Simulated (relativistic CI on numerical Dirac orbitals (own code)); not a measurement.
Calculated at this level of theory: Dirac-Coulomb-Breit CI, orbitals from a KLI potential per configuration, model QED (radiative potential, 1s self-energy scaled to tabulated hydrogen-like ionisation energies), unscaled Slater integrals (own radial code, finite nucleus).

Configurations in the expansion (outside the closed core [Ar] 3d10): 4s²4p⁶4d⁸, 4s²4p⁶4d⁷4f, 4s²4p⁵4d⁹, 4s²4p⁵4d⁸4f, 4s4p⁶4d⁹, 4s4p⁶4d⁸4f, 4s²4p⁶4d⁷5s, 4s²4p⁶4d⁶4f5s, 4s²4p⁶4d⁷5p, 4s²4p⁵4d⁸5s, 4s²4p⁶4d⁷5f, 4s²4p⁶4d⁶5s5p, 4p⁶4d⁹4f, 4s²4p⁶4d⁷6p, 4s4p⁶4d⁸5p, 4p⁶4d⁹5p, 4p⁶4d¹⁰, 4p⁵4d¹⁰4f, 4p⁶4d⁹5s, 4p⁵4d¹⁰5s, 4p⁵4d⁹4f5s. Double excitations out of closed p, d and f shells are left out; levels of such configurations are missing from the list, as are those of other unlisted configurations, and high levels can miss mixing partners.

At this charge energies of transitions that change n are usually good to better than 1 %, and those within a shell (Δn = 0) to a few per cent.

Outline of the computed level scheme of Bh LXIV. Lowest level of each configuration: 4s²4p⁶4d⁸ ³F4 at 0.000 eV; 4s²4p⁶4d⁷4f ³G°4 at 350.423 eV; 4s²4p⁵4d⁹ ³F°4 at 438.594 eV.

Some strong electric-dipole decays among the lowest 45 levels: 4s²4p⁶4d⁷4f ³G°5 → 4s²4p⁶4d⁸ ³F4 (1.2e+12 s⁻¹); 4s²4p⁶4d⁷4f ³F°3 → 4s²4p⁶4d⁸ ¹D2 (1.1e+12 s⁻¹); 4s²4p⁵4d⁹ ¹D°2 → 4s²4p⁶4d⁸ ¹D2 (8.5e+11 s⁻¹); 4s²4p⁶4d⁷4f ³D°1 → 4s²4p⁶4d⁸ ¹S0 (6.1e+11 s⁻¹); 4s²4p⁵4d⁹ ³F°4 → 4s²4p⁶4d⁸ ³F4 (5.5e+11 s⁻¹); 4s²4p⁶4d⁷4f ³P°1 → 4s²4p⁶4d⁸ ¹D2 (4.3e+11 s⁻¹); 4s²4p⁶4d⁷4f ³D°1 → 4s²4p⁶4d⁸ ¹D2 (4.3e+11 s⁻¹); 4s²4p⁶4d⁷4f ³F°4 → 4s²4p⁶4d⁸ ³F4 (4.0e+11 s⁻¹).

LS names give the leading component of a level, which can be under half, so a name can repeat, a term be missing and a line seem to break the LS rules.

Run time: the run behind this needed 2.1 s (wall time) on one thread of Intel Xeon 6975P-C (Granite Rapids). The host was shared, so the time is rough.
